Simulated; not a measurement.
All-electron atom: Am9+ in [Hg] 5f3 6p3.

Calculated with a radial shooting solver on a logarithmic mesh with Libxc functionals: scalar-relativistic Kohn-Sham, r2SCAN, spin-polarised, spherical densities, finite nucleus; open shells are filled with parallel spins first (spin-orbit coupling, left out, can overturn this in heavy ions); meta-GGA in the generalised Kohn-Sham scheme; Fermi nuclear charge, rms radius 5.9048 fm.

Energy parts (eV):
| part | energy |
|---|---|
| total | -825870.91 |
| kinetic | 983572.68 |
| electron-nucleus | -2090205.59 |
| Hartree | 294250.61 |
| exchange-correlation | -13488.62 |

Orbitals (lengths in bohr, moments of r in powers of bohr; r(90%) holds 90 % of the orbital's charge):
orbital	occ.	eigenvalue (eV)	<r^4>	<1/r>	<r>	r(90%)
1s up	1	-125675.3	1.651e-07	130.0	0.01301	0.0242
1s down	1	-125675.0	1.651e-07	130.0	0.01301	0.0242
2s up	1	-23939.92	0.00002223	30.69	0.05458	0.0854
2s down	1	-23939.86	0.00002223	30.69	0.05458	0.0854
2p up	3	-19693.08	0.00002091	25.17	0.05131	0.0840
2p down	3	-19692.90	0.00002091	25.17	0.05132	0.0840
3s up	1	-6225.160	0.0007809	11.29	0.1408	0.207
3s down	1	-6224.405	0.0007807	11.29	0.1408	0.207
3p up	3	-5051.296	0.0009551	9.747	0.1458	0.218
3p down	3	-5050.483	0.0009549	9.748	0.1458	0.218
3d up	5	-4077.553	0.0007423	8.998	0.1329	0.206
3d down	5	-4076.891	0.0007421	8.998	0.1329	0.206
4s up	1	-1725.279	0.01547	4.934	0.3038	0.434
4s down	1	-1724.721	0.01548	4.932	0.3039	0.434
4p up	3	-1340.805	0.02178	4.312	0.3283	0.474
4p down	3	-1340.360	0.02177	4.311	0.3283	0.474
4d up	5	-968.6100	0.02715	3.892	0.3402	0.502
4d down	5	-968.0768	0.02711	3.892	0.3401	0.502
4f up	7	-581.4644	0.02967	3.550	0.3336	0.514
4f down	7	-580.6234	0.02955	3.550	0.3334	0.514
5s up	1	-493.3584	0.2673	2.244	0.6263	0.882
5s down	1	-490.7934	0.2655	2.249	0.6254	0.881
5p up	3	-372.3111	0.4341	1.938	0.7030	0.997
5p down	3	-369.2583	0.4282	1.944	0.7012	0.994
5d up	5	-246.9293	0.8087	1.638	0.8090	1.17
5d down	5	-243.1438	0.7829	1.649	0.8038	1.16
5f up	3	-128.5493	2.597	1.223	1.050	1.58
5f down	0	-123.2048	2.448	1.244	1.034	1.55
6s up	1	-173.9628	4.426	1.046	1.275	1.78
6s down	1	-166.6975	4.362	1.058	1.267	1.77
6p up	3	-137.9292	7.593	0.8983	1.460	2.04
6p down	0	-130.2724	7.719	0.8978	1.463	2.05
6d up	0	-98.5801	15.99	0.7483	1.747	2.46
6d down	0	-91.5909	16.28	0.7384	1.758	2.47
7s up	0	-83.0434	46.12	0.5827	2.299	3.19
7s down	0	-77.2490	44.02	0.5945	2.264	3.14

The highest occupied level is 5f up at -128.55 eV. The configuration is held as typed, so some empty levels lie below it. The electron density at the nucleus is 8.75e+06 e/bohr^3 (large components only). The spin density at the nucleus is -122.81 e/bohr^3 (1s -12.11, 2s 4.83, 3s -10.66, 4s 31.74, 5s -51.87, 6s -84.73).

The run behind this took 0.33 s of wall time on one thread (processor not recorded).
